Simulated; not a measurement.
The numbers below are computed, except where a source is named.
Species: Ce XXXII. Configuration: [Ne] 3p6 3d9 4f2 (not the ground configuration). Level of theory: scalar-relativistic Kohn-Sham, PBE, spin-polarised, spherical densities, finite nucleus; open shells are filled with parallel spins first (spin-orbit coupling, left out, can overturn this in heavy ions); Fermi nuclear charge, rms radius 4.8771 fm (a radial shooting solver on a logarithmic mesh with Libxc functionals).

Unscreened Slater integrals over Kohn-Sham orbitals (eV). They are taken over the spin-up orbitals.

F0(4f,4f): 48.293
F2(4f,4f): 26.336
F4(4f,4f): 17.399
F6(4f,4f): 12.804
F0(4f,3d): 59.177
F2(4f,3d): 20.324
F4(4f,3d): 11.046
G1(4f,3d): 18.483
G3(4f,3d): 11.018
G5(4f,3d): 7.6649
F0(4f,3p): 58.526
F2(4f,3p): 23.036
G2(4f,3p): 17.012
G4(4f,3p): 11.365
F0(4f,2p): 61.027
F2(4f,2p): 4.8923
G2(4f,2p): 0.75301
G4(4f,2p): 0.48615
F0(3d,3d): 102.84
F2(3d,3d): 52.483
F4(3d,3d): 33.782
F0(3d,3p): 96.115
F2(3d,3p): 46.392
G1(3d,3p): 50.906
G3(3d,3p): 33.572
F0(3d,2p): 131.77
F2(3d,2p): 37.760
G1(3d,2p): 34.291
G3(3d,2p): 19.716
F0(3p,3p): 92.115
F2(3p,3p): 46.382
F0(3p,2p): 122.66
F2(3p,2p): 29.672
G0(3p,2p): 11.739
G2(3p,2p): 12.820
F0(2p,2p): 269.86
F2(2p,2p): 127.86

Derived for the open shells (J is the average intra-shell exchange parameter used in DFT+U). 3d: Racah B = F2/49 - 5 F4/441 = 0.6881 eV, C = 35 F4/441 = 2.681 eV, C/B = 3.90, F4/F2 = 0.644, J = (F2 + F4)/14 = 6.162 eV. 4f: F4/F2 = 0.661, F6/F2 = 0.486, J = (286 F2 + 195 F4 + 250 F6)/6435 = 2.195 eV.

Time and hardware: the calculation behind this took 0.16 s on one thread (processor not recorded).
